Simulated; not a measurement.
Reactions of `FC[SiH](F)S`.

Calculated with an electronic-structure code (gas phase, PBE0-D4/def2-TZVP geometries, no zero-point term in ΔE). CCSD(T)/CBS adds triple-zeta CCSD(T) − MP2 to the extrapolated MP2 energy (def2 sets, frozen cores). This one scheme is used for every species. Open shells (•) are unrestricted, without spin–orbit coupling. For Ga outer-core shells are correlated without core-valence functions, which leaves a few kJ/mol of doubt a bond. Scalar relativity is left out up to krypton. One conformer a species, not always the lowest. Close contacts that the SMILES don't draw, and that count in the energies: Ga···S 2.70 Å in `N[SiH](S)[GaH2]`.

Task: Order these by ΔE at CCSD(T)/CBS, lowest first. (Best estimate.)
A. `FC[SiH](F)S` + `CBCO` → `O[SiH](F)S` + `CBCCF`
B. `FC[SiH](F)S` → `[CH2]F`• + `F[SiH]S`•
C. `FC[SiH](F)S` + CH₃SH → `CS[SiH](F)S` + `CF`
D. `FC[SiH](F)S` → `FCS` + `F[SiH]`
E. `FC[SiH](F)S` + H₂ → `C[SiH](F)S` + H–F
F. `FC[SiH](F)S` + `C[SiH](N)[GaH2]` → `C[SiH](F)CF` + `N[SiH](S)[GaH2]`
G. `FC[SiH](F)S` → `FCF` + `[SiH]S`

Result: A (-48.7 kcal/mol), E (-34.8 kcal/mol), C (-19.8 kcal/mol), F (-4.5 kcal/mol), D (+70.9 kcal/mol), G (+80.7 kcal/mol), B (+89.6 kcal/mol).

Largest T1 diagnostic: 0.016, for `[SiH]S`.

Wall-clock times of runs on species here: PBE0-D4/def2-TZVP vibrational analysis (17 runs), 0.15 s to 2.8 min each. They ran on 2 to 4 threads of various AMD EPYC, Arm Neoverse and Intel Xeon processors (where recorded), plus one NVIDIA H100 GPU for one of the runs. Some shared hosts and GPUs; development build.
